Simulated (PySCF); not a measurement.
# Gas-phase acidity (ΔG): calculation against experiment

These are calculated values, ωB97X-D3(BJ)/ma-def2-TZVP in PySCF (grid level 2) at geometries from PBE0-D3(BJ)/ma-def2-SVP. The prefix ma- adds one diffuse s and one diffuse p function on all atoms but H. ωB97X-D3(BJ) is ωB97X-V with D3(BJ) in place of VV10. Zero-point and thermal terms (298.15 K, 1 bar) come from unscaled PBE0-D3(BJ)/ma-def2-SVP harmonic frequencies, with soft modes damped to free rotors in the entropy.

```csv
molecule,computed / kJ/mol,measured / kJ/mol,difference
"oxalic acid, O=C(O)C(=O)O (C2H2O4)",1345,1323,22
CC(=O)C(F)(F)F (C3H3F3O),1446,1434,12
CSCC#N (C3H5NS),1472,1464,8
"2,2,2-trifluoroethanol, OCC(F)(F)F (C2H3F3O)",1485,1482,3
"propionaldehyde, CCC=O (C3H6O)",1515,1502,13
"dimethyl sulfoxide, CS(C)=O (C2H6OS)",1558,1535,23
"cyclopropylmethanol, OCC1CC1 (C4H8O)",1555,1538,17
"2-fluoropropene, C=C(C)F (C3H5F)",1578,1555,23
"3,3-dimethylcyclopropene, CC1(C)C=C1 (C5H8)",1583,1566,17
```

Measured values: NIST Chemistry WebBook, evaluated or the median of agreeing entries. Evaluated proton affinities, basicities and acidities carry uncertainties of about 8 kJ/mol, some more. Mean signed difference 15.4 kJ/mol, mean absolute 15.4 kJ/mol, over these rows.

Problem. What do calculation and experiment give for `C[SiH](C)O` (C2H8OSi)?

Solution. Computed 1486 kJ/mol, measured 1475 kJ/mol.

Run times: 10 timed runs behind this (inputs of 8 to 13 atoms) needed 2.8 to 18 min of wall time each (median 7.8 min), on one thread of various AMD EPYC, Arm Neoverse and Intel Xeon processors. The hosts were shared with other jobs, which can slow a run.
